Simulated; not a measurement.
All-electron atom: Lr65+ in [Kr] 4d2. All-electron calculation, scalar-relativistic Kohn-Sham, PBE, spin-polarised, spherical densities, finite nucleus; open shells are filled with parallel spins first (spin-orbit coupling, left out, can overturn this in heavy ions); Fermi nuclear charge, rms radius 5.95 fm (estimated from 0.836 A^(1/3) + 0.57 fm). Program: a radial shooting solver on a logarithmic mesh with Libxc functionals.

Normalised radial functions P(r) = r R(r), r in bohr:

| r | 4p up | 4d down |
|---|---|---|
| 0.0009127 | 0.0176 | 0.0001 |
| 0.00117 | 0.0258 | 0.0002 |
| 0.001511 | 0.0383 | 0.0004 |
| 0.001936 | 0.0561 | 0.0007 |
| 0.002481 | 0.0817 | 0.0014 |
| 0.003179 | 0.1185 | 0.0026 |
| 0.004107 | 0.1725 | 0.0050 |
| 0.005263 | 0.2455 | 0.0095 |
| 0.006744 | 0.3440 | 0.0178 |
| 0.008642 | 0.4718 | 0.0332 |
| 0.01107 | 0.6280 | 0.0610 |
| 0.01431 | 0.8072 | 0.1121 |
| 0.01833 | 0.9682 | 0.1968 |
| 0.02349 | 1.0611 | 0.3337 |
| 0.0301 | 1.0037 | 0.5396 |
| 0.03889 | 0.6925 | 0.8293 |
| 0.04983 | 0.1042 | 1.1517 |
| 0.06386 | -0.6699 | 1.4154 |
| 0.08183 | -1.3261 | 1.4414 |
| 0.1057 | -1.3996 | 0.9987 |
| 0.1355 | -0.5731 | 0.0353 |
| 0.1736 | 0.8803 | -1.1977 |
| 0.2224 | 2.0931 | -2.1078 |
| 0.2873 | 2.2386 | -2.1494 |
| 0.3682 | 1.4257 | -1.4143 |
| 0.4718 | 0.5427 | -0.5855 |
| 0.6046 | 0.1131 | -0.1388 |
| 0.781 | 0.0103 | -0.0151 |
| 1.001 | 0.0004 | -0.0007 |
| 1.283 | 0.0000 | 0.0000 |

4p up: eigenvalue -4921.5 eV, 2 radial nodes at r = 0.0516, 0.150 bohr, <r> = 0.262 bohr, 90 % of the charge inside 0.374 bohr. 4d down (empty): eigenvalue -4438.6 eV, 1 radial node at r = 0.136 bohr, <r> = 0.260 bohr, 90 % of the charge inside 0.378 bohr.

The run behind this took 0.21 s of wall time on one thread (processor not recorded).
